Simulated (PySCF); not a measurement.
Gas-phase reaction: Sn(CH3)4 + 2 C2H5OH = Sn(OH)2 + 4 CH4 + C4H6 (cyclic)

Energies from PySCF, thermal terms from the rigid-rotor harmonic-oscillator model, ideal gas at 1 bar. † marks an energy on the PBE0/def2-TZVP geometry and frequencies. MP2 freezes the core. All species are closed-shell singlets. B3LYP is the form with VWN-RPA correlation. Sn: scalar-relativistic def2 core potential, no spin-orbit coupling. Sn(OH)2: computed as isolated molecules; such fragments, hydroxides, amides, oligomers or adducts are transient or little studied in the gas. MP2 isn't extrapolated to the basis-set limit.

B3LYP/def2-TZVP† gives ΔH°(298 K) = -91 kJ.

Question: What do r2SCAN/def2-TZVP†, MP2/def2-SVP†, M06-2X/def2-TZVP† give?

Answer: r2SCAN/def2-TZVP†: -37 kJ; MP2/def2-SVP†: -22 kJ; M06-2X/def2-TZVP†: -28 kJ. For scale, ΔH°(298 K) is -91 kJ at this level, -28 kJ at ωB97M-V/def2-TZVP†, and runs from -255 to 32 kJ over the 16 levels computed.
